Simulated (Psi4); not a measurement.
Psi4 was given this input:
```
memory 2 GB

molecule {
-1 2
B    -1.23168269   -0.14355173   -0.44830487
H    -1.75682116   -0.54712582    0.58014082
H    -1.61456931    0.98335581   -0.71417730
H    -1.47745118   -0.89102625   -1.38148987
O     1.10898769    0.14207530    0.67742759
C     0.35589228    0.00599207   -0.27706167
}

set {
  basis 6-31+g*
  reference uhf
}

energy('scf')
print_variables()
```

**Question.** What does this run give for the nuclear repulsion energy, total energy, number of basis functions, <S^2>?

**Answer.** 
The nuclear repulsion energy is 54.1834 Eh and the total energy comes out as -139.1307 Eh. The number of basis functions is 63 and the <S^2> is 0.761.

A gas-phase anion may not be bound at this level; its values then depend on the basis.

These values belong to the state on which the SCF converged, which isn't shown to be the lowest.
